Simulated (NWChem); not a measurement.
```csv
,SMILES,formula,geometry optimised at
A,F[Se]Br,SeBrF,PBE0/def2-SVP
B,F[Se][SeH],HSe2F,PBE0/def2-SVP
C,O(C)[Te]C,C2H6OTe,PBE-D3(BJ)/def2-SVP
D,COBS,CH5BOS,PBE0/def2-SVP
```

Q: Rank by dipole moment, lowest first, as NWChem gives it at MPW1K/def2-SVP; def2 core potentials past Kr. Flexible species stand in one conformer each, which need not be the lowest.

A: D (0.68 D), A (1.73 D), C (2.04 D), B (2.31 D)
